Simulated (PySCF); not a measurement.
# Po⁺ (polonium, charge +1) across methods

[Xe] 4f14 5d10 6s2 6p3, high-spin 4S determinant. Calculation: PySCF 2.14, in aug-cc-pVQZ-PP with ECP60MDF; a scalar-relativistic core potential. The B2PLYP total includes its PT2 part (frozen core); its orbital energies are those of the SCF part.

```tsv
method	E (hartree)	mean ε 6s α (eV)	mean ε 6s β (eV)	mean ε 6p α (eV)	Σ⟨r²⟩ (bohr²)	⟨S²⟩
PBE	-237.5070	-25.591	-23.719	-13.803	55.44	3.751
TPSS	-237.4116	-25.726	-23.571	-13.873	55.39	3.752
LDA	-237.1710	-25.817	-24.240	-13.900	55.47	3.751
B2PLYP	-237.1656	-29.470	-25.511	-15.929	55.55	3.752
r2SCAN	-237.5991	-26.380	-23.689	-14.256	55.19	3.753
PBE0	-237.4926	-27.665	-24.714	-15.009	55.30	3.752
PW91	-237.5943	-25.653	-23.797	-13.854	55.43	3.751
UHF	-236.45991	-32.840	-26.347	-17.906	55.78	3.755
```

Question: Estimate the same row for BLYP.

Answer: E (hartree) = -237.4529; mean ε 6s α (eV) = -25.271; mean ε 6s β (eV) = -23.780; mean ε 6p α (eV) = -13.494; Σ⟨r²⟩ (bohr²) = 55.61; ⟨S²⟩ = 3.751.

Energies and moments cover only the electrons outside the core potential. Spin-orbit coupling, which splits the p, d and f shells strongly at this Z, is absent. Spin-orbit coupling is strong in this species (close to jj coupling), so the high-spin LS determinant is a model state, not a physical level.
